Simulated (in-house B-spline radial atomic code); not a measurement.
# Ionising neutral oganesson with different functionals

Computed with a radial B-spline atomic code at the basis-set limit: scalar-relativistic (spin-free X2C) Hamiltonian, Fermi nucleus of rms radius 6.13519 fm, spin-polarised at highest spin, spherical fractional occupations for the functionals, the average over the highest-spin determinants for Hartree-Fock. The ionisation energy is the difference of two self-consistent energies, [Rn] 5f14 6d10 7s2 7p6 → [Rn] 5f14 6d10 7s2 7p5, without Breit or QED terms; ε is the level of the shell that loses the electron (its least bound occupied spin orbital). There is no spin-orbit coupling in this Hamiltonian.

Hybrids are left out here: with spherical fractional occupations of an open shell their exact exchange keeps a self-interaction that integer-occupation calculations don't have.

```json
{"method": "Hartree-Fock", "rung": "Hartree-Fock", "ΔSCF (eV)": "?", "-ε(7p) (eV)": "?"}
{"method": "LDA VWN5", "rung": "LDA", "ΔSCF (eV)": "11.07", "-ε(7p) (eV)": "7.40"}
{"method": "LDA PW92", "rung": "LDA", "ΔSCF (eV)": "11.07", "-ε(7p) (eV)": "7.40"}
{"method": "LDA exchange-only", "rung": "LDA", "ΔSCF (eV)": "9.83", "-ε(7p) (eV)": "6.27"}
{"method": "PBE", "rung": "GGA", "ΔSCF (eV)": "10.82", "-ε(7p) (eV)": "7.20"}
{"method": "PBEsol", "rung": "GGA", "ΔSCF (eV)": "10.87", "-ε(7p) (eV)": "7.24"}
{"method": "BLYP", "rung": "GGA", "ΔSCF (eV)": "?", "-ε(7p) (eV)": "?"}
{"method": "RPBE", "rung": "GGA", "ΔSCF (eV)": "10.75", "-ε(7p) (eV)": "7.15"}
{"method": "PW91", "rung": "GGA", "ΔSCF (eV)": "10.88", "-ε(7p) (eV)": "7.25"}
{"method": "BP86", "rung": "GGA", "ΔSCF (eV)": "10.96", "-ε(7p) (eV)": "7.33"}
{"method": "AM05", "rung": "GGA", "ΔSCF (eV)": "10.82", "-ε(7p) (eV)": "7.19"}
{"method": "OLYP", "rung": "GGA", "ΔSCF (eV)": "10.62", "-ε(7p) (eV)": "7.02"}
{"method": "TPSS", "rung": "meta-GGA", "ΔSCF (eV)": "10.86", "-ε(7p) (eV)": "7.26"}
{"method": "SCAN", "rung": "meta-GGA", "ΔSCF (eV)": "10.98", "-ε(7p) (eV)": "7.54"}
{"method": "r2SCAN", "rung": "meta-GGA", "ΔSCF (eV)": "11.05", "-ε(7p) (eV)": "7.50"}
{"method": "revTPSS", "rung": "meta-GGA", "ΔSCF (eV)": "10.87", "-ε(7p) (eV)": "7.28"}
```

Task: What does BLYP give?

Result: ΔSCF 10.68 eV, and -ε(7p) = 7.04 eV.

Task: What does Hartree-Fock give?

Result: ΔSCF 10.02 eV, and -ε(7p) = 10.69 eV.

Time and hardware: 16 timed runs behind this took 0.47 to 0.96 s of wall time each (median 0.55 s), on one thread (processor not recorded).
